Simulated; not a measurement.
Reactions of `CCC(=O)OC(=O)CC`.

Gas-phase electronic energies from the program, PBE0-D4/def2-TZVP geometries. CCSD(T)/CBS adds triple-zeta CCSD(T) − MP2 to the extrapolated MP2 energy (def2 sets, frozen cores). This one scheme is used for every species, atoms too. For atomizations the MP2-based limit and the directly extrapolated one differ by several kJ/mol either way, and by 10 to 25 for some Ge, Se and Sn compounds, so smaller differences from it don't rank the levels. Functionals use def2-TZVPP. Open shells (•) are unrestricted, without spin–orbit coupling. Spin–orbit coupling would lower the free atoms: a little for C, O. Each species was taken in one conformer, which may not be the lowest.

| reaction | CCSD(T)/CBS(def2) (kJ/mol) |
| --- | --- |
| `CCC(=O)OC(=O)CC` → 6 C• + 10 H• + 3 O• | 8145 |
| `CCC(=O)OC(=O)CC` + `CCCC` → `CCCCC(=O)CC` + `CCC(=O)O` | -12 |
| `CCC(=O)OC(=O)CC` + CH₃OH → `CCC(=O)OC` + `CCC(=O)O` | ? |
| `CCC(=O)OC(=O)CC` + NH₃ → `CCC(N)=O` + `CCC(=O)O` | -54 |

**Question.** Fill in the missing values. (An estimate is asked.)

**Answer.** The program gave: `CCC(=O)OC(=O)CC` + CH₃OH → `CCC(=O)OC` + `CCC(=O)O`: -73.4 kJ/mol.

Largest T1 diagnostic: 0.014, for `CCC(=O)OC(=O)CC`.

Wall times of runs on species here: PBE0-D4/def2-TZVP vibrational analysis (6 runs), 7.5 s to 3.1 min each. They ran on 2 to 4 threads of AMD EPYC 7R13 or Arm Neoverse V1 (where recorded), plus one NVIDIA H100 GPU for one of the runs. Some shared hosts and GPUs; development build.
